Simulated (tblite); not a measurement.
Start geometry of `COC(=O)c1cpc(Cl)o1` from a force field or distance geometry (Å):
```
atom  x, y, z in Å
C1    -2.631    0.771   -0.360
O2    -1.218    0.726   -0.326
C3    -0.703   -0.453    0.175
O4    -1.396   -1.387    0.541
C5     0.735   -0.420    0.188
C6     1.604   -1.421    0.603
P7     3.403   -1.002    0.459
C8     2.746    0.593   -0.197
Cl9    3.806    1.850   -0.704
O10    1.375    0.711   -0.269
H11   -2.933    1.745   -0.765
H12   -3.061    0.674    0.649
H13   -3.037   -0.005   -1.009
H14    1.310   -2.383    0.993
```

Problem. What comes out of this run: GFN2-xTB geometry optimisation, gas phase in tblite?

Solution. 
```
atom  x, y, z in Å
C1    -2.6228    0.7685   -0.3563
O2    -1.2045    0.7057   -0.3101
C3    -0.6872   -0.4298    0.1636
O4    -1.3366   -1.3737    0.5400
C5     0.7858   -0.4008    0.1747
C6     1.6066   -1.4093    0.5993
P7     3.3044   -0.9776    0.4490
C8     2.7453    0.5338   -0.1773
Cl9    3.6821    1.8544   -0.7035
O10    1.4254    0.6972   -0.2644
H11   -2.8691    1.7455   -0.7631
H12   -3.0402    0.6519    0.6459
H13   -3.0167   -0.0251   -0.9943
H14    1.2269   -2.3411    0.9744
```

The energy falls by 0.540 eV over 21 L-BFGS steps, the largest force on an atom goes from 4.22 to 0.009 eV/Å, and the atoms move by 0.063 Å rms after alignment. The bond that changes most is P7–C8 (ends: phosphorus bonded to 2 C; aromatic C–Cl carbon), which shortens by 0.116 Å. Bonds longer at the end by more than 0.005 Å: 2 of 14; shorter: 11. Among the angles that change most is Cl9–C8–O10, from 122.3° to 115.4°. Rotational constants go from 1882, 553.6, 428.9 to 1916, 581.2, 447.1 MHz. The orientation of the end geometry is arbitrary; only internal coordinates are fixed.

Its GFN2-xTB frequencies are all real (lowest 40 cm⁻¹). One conformer, not necessarily the lowest. 3 starts were optimised and ended at 0.00, 0.00 and 0.99 kcal/mol (GFN2-xTB); the lowest of these is shown.

These are computed values.

Wall-clock times with 14 atoms in the input: GFN2-xTB geometry optimisation, 0.23 s; GFN2-xTB harmonic vibrations run, 0.74 s. They ran on one thread of AMD EPYC 7B13. The times give a sense of scale, and aren't a controlled comparison. The hosts were shared with other jobs, which can slow a run.
